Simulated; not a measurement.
Reaction (formal exchange of groups at the Si–O bond): `O[Si]1(Cl)CN1` + SiH₄ → `[SiH3][Si]1(Cl)CN1` + H₂O

Gas-phase electronic energies from the program, PBE0-D4/def2-TZVP geometries. CCSD(T)/CBS adds triple-zeta CCSD(T) − MP2 to the extrapolated MP2 energy (def2 sets, frozen cores). This one scheme is used for every species. Functionals use def2-TZVPP. B3LYP here is the variant with VWN-RPA as its local correlation; programs differ in this. Each species was taken in one conformer, which may not be the lowest.

`O[Si]1(Cl)CN1`:

Cartesian coordinates in Å:
```
O 1.149 0.131 1.683
Si 0.558 -0.060 0.184
Cl 2.138 -0.355 -1.086
C -0.993 0.591 -0.481
N -0.888 -0.859 -0.020
H 2.099 0.230 1.768
H -1.719 1.179 0.077
H -1.063 0.749 -1.558
H -1.280 -1.605 -0.569
```

SiH₄:

Z-matrix (Å, degrees):
```
Si
H 1 1.485
H 1 1.485 2 109.5
H 1 1.485 2 109.5 3 -120.0
H 1 1.485 2 109.5 3 120.0
```

`[SiH3][Si]1(Cl)CN1`:

Cartesian coordinates in Å:
```
Si 1.000 1.757 -0.391
Si -0.536 0.055 -0.023
Cl -2.460 0.744 -0.290
C -0.315 -1.758 -0.156
N -0.217 -1.103 1.187
H 2.369 1.188 -0.304
H 0.774 2.336 -1.740
H 0.822 2.815 0.637
H -1.221 -2.330 -0.361
H 0.592 -2.259 -0.484
H -0.809 -1.446 1.927
```

H₂O:

Cartesian coordinates in Å:
```
O 0.232 -0.255 -0.181
H -0.727 -0.262 -0.143
H 0.495 0.517 0.324
```

CCSD(T)/CBS gives +91.6 kJ/mol.

(1) Another level gave +104.3 kJ/mol. Which?
A. SCS-MP2/def2-TZVPP
B. PBE0/def2-TZVPP
C. B3LYP-D4/def2-TZVPP
D. MP2/def2-TZVPP

Largest T1 diagnostic among the species: 0.012.

Answers

(1) A. SCS-MP2/def2-TZVPP 104.3, PBE0 82.9, MP2/def2-TZVPP 99.5, B3LYP-D4 93.6 kJ/mol.

In def2-TZVPP, CCSD(T) changes the Hartree–Fock value by −27.0 kJ/mol (the triples alone add −4.2 kJ/mol) and MP2 changes it by −23.1 kJ/mol. The D4 term adds −5.4 kJ/mol with B3LYP and −3.4 kJ/mol with PBE0; it sums over pairs of atoms, weighted by their polarisabilities, and B3LYP, whose exchange is more repulsive, gets the larger term. From PBE to PBE0 (25 % exact exchange), in def2-TZVPP and without D4, ΔE moves by +7.5 kJ/mol.

CCSD(T)/CBS has its own doubt, a few kJ/mol and more with outer-core shells, so smaller differences from it don't rank the levels.

Wall-clock times of runs on species here (3 to 11 atoms): PBE0-D4/def2-TZVPP single point (4 runs), 0.2 to 2.9 s each on 2 to 4 threads; B3LYP-D4/def2-TZVPP single point (4 runs), 0.25 to 4.5 s each on 2 to 4 threads; PBE0-D4/def2-TZVP vibrational analysis (2 runs), 0.8 to 9 s each on 2 threads; PBE0-D4/def2-TZVP relaxation (4 runs), 0.8 to 34 s each on 2 to 4 threads; CCSD(T)/def2-TZVPP single point (4 runs), 0.3 to 97 s each on 2 to 4 threads. They ran on Arm Neoverse V2 or Intel Xeon Platinum 8488C (where recorded). Some hosts were shared, so the times are rough. The program was a development build.
